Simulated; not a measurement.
The input (input.yaml):

```yaml
crystal:
  periodic: [false, false, false]
  atoms:
    - { symbol: B, position_ang: [0.020312, -0.483172, -0.369747] }
    - { symbol: H, position_ang: [-0.000785, 0.1342, 1.941514] }
    - { symbol: F, position_ang: [1.143212, 0.146697, -0.615297] }
    - { symbol: F, position_ang: [-1.127149, 0.108043, -0.596366] }
    - { symbol: F, position_ang: [0.045698, -1.733898, 0.041709] }
    - { symbol: H, position_ang: [0.024613, -0.57447, 1.828588] }
basis:
  gaussian: { orbitals: def2-SVP }
hamiltonian:
  xc: pbe0
  dispersion: d4
relax:
  f_tol: 0.03
  max_steps: 50
output:
  orbitals: {}
```

Command:

```bash
$ dft run input.yaml --threads 1 --pin off --max-ram 2048MiB --backend cpu --events-out ev --progress --plain --runs-dir out
```

Hardware: 1 thread of Arm Neoverse V1, on a shared host.

Task: Roughly how long does this run take, and how much memory?

Result: 14 s, with a peak of 0.12 GiB, for 7 ionic steps.
